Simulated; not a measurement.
Consider the homolysis of the N–Si bond: `CN[SiH](Cl)Cl` → `C[NH]`• + `Cl[SiH]Cl`•.

Program: an electronic-structure code. Geometries: PBE0-D4/def2-TZVP. ΔE: electronic, gas phase. CBS: MP2 limit from def2 TZ/QZ plus the TZ coupled-cluster correction, frozen cores. DFT in def2-TZVPP. Open shells (•) are unrestricted, without spin–orbit coupling. One conformer a species, not always the lowest.

`CN[SiH](Cl)Cl`:

Cartesian coordinates in Å:
```
C -0.380 0.116 1.391
N -0.115 -0.622 0.171
Si 0.209 0.129 -1.307
Cl 1.969 1.197 -1.346
Cl 0.335 -1.335 -2.723
H 0.526 0.330 1.968
H -0.847 1.074 1.146
H -1.080 -0.430 2.028
H 0.231 -1.558 0.315
H -0.848 1.099 -1.643
```

`C[NH]`•:

Z-matrix (Å, degrees):
```
C
N 1 1.430
H 1 1.101 2 111.7
H 1 1.101 2 111.4 3 -117.9
H 1 1.091 2 110.8 3 121.2
H 2 1.025 1 106.9 3 58.2
```

`Cl[SiH]Cl`•:

Z-matrix (Å, degrees):
```
Si
Cl 1 2.047
Cl 1 2.047 2 110.2
H 1 1.488 2 108.0 3 117.7
```

| level | ΔE (kJ/mol) |
| --- | --- |
| r2SCAN0-D4 | 416.8 |
| ωB97M-V | 452.4 |
| PBE-QIDH | 445.4 |
| SCS-MP2/def2-QZVPP | 470.7 |

Q: What does CCSD(T)/CBS give? (Best estimate.)

A: Computed: +456.2 kJ/mol. The listed levels differ from it by -39.4, -3.8, -10.8, 14.5 kJ/mol.

Largest T1 diagnostic among the species: 0.013.

In def2-TZVPP, CCSD(T) changes the Hartree–Fock value by +113.7 kJ/mol (the triples alone add +8.4 kJ/mol) and MP2 changes it by +143.8 kJ/mol; breaking electron pairs costs correlation energy, which Hartree–Fock lacks. From PBE to PBE0 (25 % exact exchange), in def2-TZVPP and without D4, ΔE moves by +8.2 kJ/mol. The D4 term adds +17.3 kJ/mol with B3LYP and +9.6 kJ/mol with PBE0; it sums over pairs of atoms, weighted by their polarisabilities, and B3LYP, whose exchange is more repulsive, gets the larger term.

CCSD(T)/CBS has its own doubt, a few kJ/mol and more with outer-core shells, so smaller differences from it don't rank the levels.

B3LYP here is the variant with VWN-RPA as its local correlation; programs differ in this.

Wall times of runs on species here (4 to 10 atoms): PBE0-D4/def2-TZVPP single point (3 runs), 1.1 to 4.4 s each; r2SCAN0-D4/def2-TZVPP single point (3 runs), 2.2 to 8.5 s each; wB97M-V/def2-TZVPP single point (3 runs), 4.7 to 15 s each; MP2/def2-QZVPP single point (3 runs), 7.5 to 19 s each; CCSD(T)/def2-TZVPP single point (3 runs), 14 s to 1.7 min each; PBE0-D4/def2-TZVP vibrational analysis (3 runs), 26 s to 2.3 min each. They ran on 2 to 4 threads of Intel Xeon Platinum 8488C (where recorded). Some hosts were shared, and the program was a development build.
